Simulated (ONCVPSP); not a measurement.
## Pseudopotential generation for beryllium: ONCV, PBE, scalar-relativistic.

beryllium, optimised norm-conserving Vanderbilt (ONCV), made with ONCVPSP 4.0.1 (PBE, scalar-relativistic). Core none, reference 1s2 2s1 (charge +1). Waves: 1s+2s: rc 0.95 bohr, ncon 4, nbas 8, qcut 16.3 1/bohr, 3 projectors, debl 0.9 Ha; p scattering state at 0.39 Ha: rc 0.85 bohr, ncon 4, nbas 6, qcut 9.9 1/bohr, 2 projectors, debl 3.7 Ha; d scattering state at 0.19 Ha: rc 0.80 bohr, ncon 4, nbas 7, qcut 13.2 1/bohr, 3 projectors, debl 1 Ha. Local part: polynomial inside 0.65 bohr (lpopt 5, dvloc0 0 Ha). Core correction: none.

All-electron outer shells of the reference configuration (PBE, scalar-relativistic, ld1.x):

```json
{"shell": "1s", "level (eV)": "-117.79", "outermost node (bohr)": "–", "outermost maximum (bohr)": "0.27"}
{"shell": "2s", "level (eV)": "-13.70", "outermost node (bohr)": "0.59", "outermost maximum (bohr)": "1.89"}
```

Task: Does this generation succeed?

Result: No. ONCVPSP 4.0.1 stopped with "test_data: must have ncon+3 <= nbas <= ncon+5, l= 1": the input breaks a rule of the program on the basis size: nbas must lie between ncon + 3 and ncon + 5.

The ONCVPSP run behind this lasted 0.01 s of wall time on one thread (processor not recorded).
